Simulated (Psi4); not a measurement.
Cl3Pb, doublet, geometry from GFN2-xTB of the parent state (such geometries of metal compounds can be far from the true shape) (a state made from the parent by changing its charge; the spin is typed, not shown lowest) (core potentials on Pb).

The Psi4 input:
```
memory 2 GB

molecule mol {
0 2
  Pb   -0.003618    0.007159    0.424086
  Cl    2.271127   -0.563430   -0.653220
  Cl   -0.648528    2.226126   -0.725219
  Cl   -1.605147   -1.697227   -0.667150
}

set basis def2-svp
set reference uks

energy('tpss')
print_variables()
```

Task: What total energy does TPSS/def2-SVP in Psi4 give?

Result: -1573.1397 Eh

Task: Give the dipole moment at the level TPSS/def2-SVP.

Result: 3.37 D

Task: Predict the <S^2> from TPSS/def2-SVP.

Result: 0.753

Task: Estimate the nuclear repulsion energy that TPSS/def2-SVP returns for this input.

Result: 343.6573 Eh

Task: What number of basis functions does TPSS/def2-SVP give?

Result: 80

These values belong to the state on which the SCF converged, which isn't shown to be the lowest.
